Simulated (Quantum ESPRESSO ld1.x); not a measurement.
All-electron atom: Lr3+ in [Hg] 5f14 6p5 7p1 (not the ground configuration).

Method: scalar-relativistic Kohn-Sham, exchange-only LDA, spin-polarised, spherical densities, point nucleus; open shells are filled with parallel spins first; computed with ld1.x of Quantum ESPRESSO 7.5.

Energy parts (eV):
part                  energy
total             -1020893.2
kinetic            1278995.3
electron-nucleus  -2654772.2
Hartree             369925.8
exchange            -15042.1

Orbitals (lengths in bohr, moments of r in powers of bohr; r(max) is where P^2 peaks):
1s up: occ. 1; eigenvalue (eV) -154268.349; <r^4> 1.034e-07; r(max) 0.006458
1s down: occ. 1; eigenvalue (eV) -154268.282; <r^4> 1.034e-07; r(max) 0.006458
2s up: occ. 1; eigenvalue (eV) -30209.192; <r^4> 0.00001332; r(max) 0.04004
2s down: occ. 1; eigenvalue (eV) -30209.153; <r^4> 0.00001332; r(max) 0.04004
2p up: occ. 3; eigenvalue (eV) -23852.289; <r^4> 0.00001405; r(max) 0.03567
2p down: occ. 3; eigenvalue (eV) -23852.238; <r^4> 0.00001405; r(max) 0.03567
3s up: occ. 1; eigenvalue (eV) -7911.906; <r^4> 0.0004703; r(max) 0.1145
3s down: occ. 1; eigenvalue (eV) -7911.875; <r^4> 0.0004703; r(max) 0.1145
3p up: occ. 3; eigenvalue (eV) -6194.052; <r^4> 0.0006267; r(max) 0.1206
3p down: occ. 3; eigenvalue (eV) -6194.019; <r^4> 0.0006267; r(max) 0.1206
3d up: occ. 5; eigenvalue (eV) -4977.305; <r^4> 0.0004934; r(max) 0.09921
3d down: occ. 5; eigenvalue (eV) -4977.273; <r^4> 0.0004934; r(max) 0.09921
4s up: occ. 1; eigenvalue (eV) -2164.201; <r^4> 0.009019; r(max) 0.2539
4s down: occ. 1; eigenvalue (eV) -2164.148; <r^4> 0.009019; r(max) 0.2539
4p up: occ. 3; eigenvalue (eV) -1607.036; <r^4> 0.01354; r(max) 0.2779
4p down: occ. 3; eigenvalue (eV) -1606.978; <r^4> 0.01354; r(max) 0.2779
4d up: occ. 5; eigenvalue (eV) -1143.645; <r^4> 0.01655; r(max) 0.2803
4d down: occ. 5; eigenvalue (eV) -1143.584; <r^4> 0.01654; r(max) 0.2803
4f up: occ. 7; eigenvalue (eV) -683.753; <r^4> 0.01623; r(max) 0.2383
4f down: occ. 7; eigenvalue (eV) -683.697; <r^4> 0.01623; r(max) 0.2383
5s up: occ. 1; eigenvalue (eV) -530.874; <r^4> 0.1417; r(max) 0.5130
5s down: occ. 1; eigenvalue (eV) -530.772; <r^4> 0.1417; r(max) 0.5130
5p up: occ. 3; eigenvalue (eV) -350.177; <r^4> 0.2485; r(max) 0.5787
5p down: occ. 3; eigenvalue (eV) -350.069; <r^4> 0.2482; r(max) 0.5787
5d up: occ. 5; eigenvalue (eV) -189.026; <r^4> 0.4708; r(max) 0.6432
5d down: occ. 5; eigenvalue (eV) -188.856; <r^4> 0.4688; r(max) 0.6431
6s up: occ. 1; eigenvalue (eV) -102.578; <r^4> 3.262; r(max) 1.067
6s down: occ. 1; eigenvalue (eV) -101.820; <r^4> 3.235; r(max) 1.066
6p up: occ. 3; eigenvalue (eV) -60.408; <r^4> 8.597; r(max) 1.306
6p down: occ. 2; eigenvalue (eV) -59.422; <r^4> 8.425; r(max) 1.303
5f up: occ. 7; eigenvalue (eV) -42.884; <r^4> 2.584; r(max) 0.7637
5f down: occ. 7; eigenvalue (eV) -42.418; <r^4> 2.476; r(max) 0.7624
7p up: occ. 1; eigenvalue (eV) -20.016; <r^4> 252.8; r(max) 3.251
7p down: occ. 0; eigenvalue (eV) -17.616; <r^4> 262.9; r(max) 3.189

The highest occupied level is 7p up at -20.016 eV. The density falls to 0.001 e/bohr^3 at r = 4.36 bohr.

Run on one thread of a shared host, so times are rough (Intel(R) Xeon(R) Processor @ 2.60GHz): 1 s of CPU time, 1.1 s wall, 27 iterations on 2155 mesh points.
